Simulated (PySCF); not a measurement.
HNaO, charge -1, doublet, at a GFN2-xTB geometry (such geometries of metal compounds can be far from the true shape) (a state made from the parent by changing its charge; the spin is typed, not shown lowest) (in this run its highest filled SCF level lies above zero, so its values depend strongly on the basis, on diffuse functions most of all); PySCF with MN15/cc-pVTZ.

Starting point, a job that works:

The PySCF input:
```python
from pyscf import gto, scf, dft

mol = gto.Mole()
mol.atom = '''
    Na   -0.000000   -0.000000   -1.214770
    O     0.000000    0.000000    1.377393
    H     0.000000    0.000000    2.343327
'''
mol.basis = 'cc-pvtz'
mol.charge = -1
mol.spin = 1
mol.verbose = 4
mol.build()

mf = dft.UKS(mol)
mf.xc = 'mn15'
mf.kernel()
```

It converges to -237.98279 Eh.

Edit:
```diff
 mol.spin = 1
+mol.max_memory = 4
 mol.build()
```

**Question.** Predict the outcome of the edited job.

**Answer.** max_memory was typed in GB, but PySCF reads MB. The program accepts it and gives the same energy as the correct input, -237.98279 Eh, so here the slip does no harm.

Edit:
```diff
 mol.charge = -1
-mol.spin = 1
 mol.build()
```

**Question.** What does the program do after this edit?

**Answer.** spin was left out for an open shell. The program stops before any SCF cycle: `RuntimeError: Electron number 21 and spin 0 are not consistent`.

Edit:
```diff
 mf.xc = 'mn15'
-mf.kernel()
+mf.kernel
+print('E =', mf.e_tot)
```

**Question.** What happens when this is run?

**Answer.** mf.kernel was named but not called. No SCF is run; the script ends without an error and prints an energy of 0.

Edit:
```diff
 mol.atom = '''
-    Na   -0.000000   -0.000000   -1.214770
-    O     0.000000    0.000000    1.377393
-    H     0.000000    0.000000    2.343327
+Na    0.00000000    0.00000000    0.21091971
+O     0.00000000    0.00000000    1.37739347
+H     0.00000000    0.00000000    2.34332695
 '''
```

**Question.** What happens when this is run?

**Answer.** Atom 1 was placed far too close to atom 2. The run ends without an error, but with the wrong result: -237.42831 Eh against -237.98279 Eh for the correct input (347.9 kcal/mol). Signs: nuclear repulsion 47.03 Eh in place of 23.98 Eh.
